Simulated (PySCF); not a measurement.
# 19F chemical shifts

[PySCF 2.14: GIAO PBE0/pcSseg-1 shieldings; GFN2-xTB structure; a single conformation; no relativistic terms; in vacuum; rapidly exchanging positions averaged]

Shieldings were converted by a linear fit to measured shifts: 19F (scatter 6.0 ppm rms, 7.0 ppm with the 5 outliers that the fit left out vs CFCl3, solution or neat liquid, with a term for F on sp3 carbon). A few per cent of atoms miss by over 2 rms, more outside the fitted compound classes.

**Question.** Give the 19F shifts of `CCCC([SiH3])([SiH3])C(F)(F)F`.

**Answer.** 
```
                    compound                   environment  δ (ppm)
CCCC([SiH3])([SiH3])C(F)(F)F  fluorine of a CF3 group (×3)    -56.4
```

**Question.** Order these by 19F shift, lowest first.
A. C#Cc1ccc(Cl)cc1CF
B. C=C1[C@@H](F)[C@H](Cl)[C@@H]1Cl
C. F/C=C/C(=C/Cl)CCl
D. FC(F)(F)Oc1ccc(S)s1
E. N#CC1=CC(CCl)=C(F)CC=C1

**Answer.** A (-235.1 ppm, fluorine on an sp3 carbon), B (-168.0 ppm, fluorine on an sp3 carbon), C (-116.5 ppm, vinylic fluorine), E (-85.4 ppm, vinylic fluorine), D (-61.3 ppm, fluorine of an OCF3 group).

Cost: 6 timed runs behind this (PBE0/pcSseg-1 NMR shielding; inputs of 13 to 23 atoms) took 38 to 86 s of wall time each (median 58 s), on one thread of Arm Neoverse N1 or Arm Neoverse V1 (where recorded). Some hosts were shared with other jobs, which can slow a run.
